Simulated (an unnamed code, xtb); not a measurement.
PBE against CAM-B3LYP for [CH4]+, multiplicity 2. Each level is taken at its own relaxed geometries (xtb for GFN1-xTB, GFN2-xTB; the unnamed code for the rest; where no basis is named, def2-TZVP; DFT functionals carry a dispersion term only where D3 is named; B3LYP without a tag has the VWN-RPA local term).

The structure compared is the lowest at CAM-B3LYP among those that both levels reach and that pass the checks made (modes over 15 cm⁻¹, clear bonding, no singlet with degenerate open orbitals and, where defined, T1 under 0.022 for singlets or 0.03 for open shells and <S²> within 0.1 of the pure value). Its geometry at CAM-B3LYP:

```xyz
5

C      0.0000     0.0000     0.0000
H      1.0554     0.0000    -0.3729
H      0.0000     1.0554     0.3729
H     -1.0554     0.0000    -0.3729
H      0.0000    -1.0554     0.3729
```
Charge +1, spin multiplicity 2.

```tsv
quantity	GFN1-xTB	GFN2-xTB	B3LYP/6-31G*	PBE	CAM-B3LYP	PBE − CAM-B3LYP
mean C–H bond (Å)	1.109	1.111	1.124	1.128	1.119	+0.009
highest mode (cm⁻¹)	2847	2806	2877	2840	2887	-46
harmonic zero-point energy (kcal/mol)	23.69	23.47	23.36	22.32	22.48	-0.15
```

The ab initio and DFT runs are unrestricted. Only some starts were tried; other isomers or loose complexes may lie lower. Modes are matched by rank, not by symmetry. CCSD(T) was run as well, but none of its ends passes the checks.

CAM-B3LYP is itself an approximate functional, so these are differences between two approximations. Differences are taken before rounding.
Like structures have the same bonds, angles within 12° and torsions within 30°; open shells and d-metal species must also agree within 0.045 Å and 12 % in the top mode, and such a diatomic may not be both longer by over 0.015 Å and stiffer by over 3 % at one level, to screen out the grossest mismatches of electronic state.
GFN1-xTB, GFN2-xTB: This xTB method has no spin polarisation; the multiplicity only sets the occupations.
Bonds are judged by distance (1.2 times the sum of covalent radii, 1.32 for bridging hydrogen, 1.5 where pieces are held stiffly; atoms across a flat four-ring of two O, N, S or halogen bridges, and doubly bridged s-block atoms, are not joined).
